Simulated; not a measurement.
Program: an electronic-structure code. Geometries: PBE0-D4/def2-TZVP. ΔE: electronic, gas phase. CBS: MP2 limit from def2 TZ/QZ plus the TZ coupled-cluster correction, frozen cores. Functionals use def2-TZVPP. Each species was taken in one conformer, which may not be the lowest.

Reaction (ligand exchange at a B–C bond): `N[SiH2]CBS` + `CCO` → `CCOBS` + `C[SiH2]N`

| level | ΔE (kcal/mol) |
| --- | --- |
| PBE0 | -24.6 |
| CCSD/def2-TZVPP | -25.5 |

Problem. What does CCSD(T)/CBS give? (An estimate is asked.)

Solution. The program gave: -24.7 kcal/mol. The listed levels differ from it by 0.1, -0.8 kcal/mol.

Largest T1 diagnostic among the species: 0.013.

The D4 term adds +2.0 kcal/mol with B3LYP and +1.1 kcal/mol with PBE0; it sums over pairs of atoms, weighted by their polarisabilities, and B3LYP, whose exchange is more repulsive, gets the larger term. In def2-TZVPP, CCSD(T) changes the Hartree–Fock value by +4.5 kcal/mol (the triples alone add +0.5 kcal/mol) and MP2 changes it by +4.9 kcal/mol.

B3LYP here is the variant with VWN-RPA as its local correlation; programs differ in this.

CCSD(T)/CBS has its own doubt, a few kJ/mol and more with outer-core shells, so smaller differences from it don't rank the levels.

Wall-clock times of runs on species here (9 to 13 atoms): PBE0-D4/def2-TZVPP single point (4 runs), 1.7 to 3.1 s each on 2 to 4 threads; PBE0-D4/def2-TZVP vibrational analysis (2 runs), 63 to 96 s each on 2 threads. They ran on AMD EPYC 9R45 or Arm Neoverse V1 (where recorded). Some hosts were shared, so the times are rough. The program was a development build.
